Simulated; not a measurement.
The gradient vanishes at this geometry of C2H4OSi2.

```xyz
9

C     -0.3050     0.5292     0.3298
Si     1.5182     0.5362     0.3951
O      1.3249    -0.9346    -0.5493
C     -0.0064    -0.6221    -0.3953
Si    -1.7817    -0.3478    -0.2840
H      2.2016     0.2464     1.6896
H      2.2695     1.5660    -0.3807
H     -2.6477    -1.1479     0.6320
H     -2.5734     0.1746    -1.4371
```
Charge 0, spin multiplicity 1.

Q: Minimum or saddle, according to PBE/def2-TZVP, restricted?

A: Minimum. Harmonic wavenumbers (cm⁻¹): 92, 365, 384, 442, 520, 589, 606, 613, 642, 659, 753, 769, 927, 958, 1042, 1202, 1358, 2158, 2170, 2172, 2188. Another start of this set ends 295.3 kJ/mol lower at this level (bonds 1 C–C, 2 C–H, 2 C–Si, 2 H–Si, 2 O–Si; Cs).
